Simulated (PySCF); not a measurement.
Computed shifts of a molecule C6H6O, PBE/pcSseg-1 (PySCF), GIAO, gas phase, equivalent atoms averaged, in ppm (number of nuclei): ¹³C: 149.8 (1), 135.0 (1), 90.8 (1), 84.2 (1), 80.1 (1), 15.4 (1). ¹H: 5.16 (2), 3.54 (1), 2.32 (3). References: ¹³C against TMS (σ = 182.0 ppm); ¹⁷O against H2O (σ = 334.3 ppm); ¹H against TMS (σ = 31.49 ppm), references at their B3LYP-D3(BJ)/def2-TZVP geometries, non-relativistic. Coordinates come from a r2SCAN-D4/def2-SVP optimisation. Other conformers were not sampled.

**Question.** Which molecule gave these data?
A) C#C/C=C1/CCO1
B) C=C1C=CC=CO1
C) C#C[C@@H]1CC(=C)O1
D) C#CC1=C(C)CO1

**Answer.** D, C#CC1=C(C)CO1
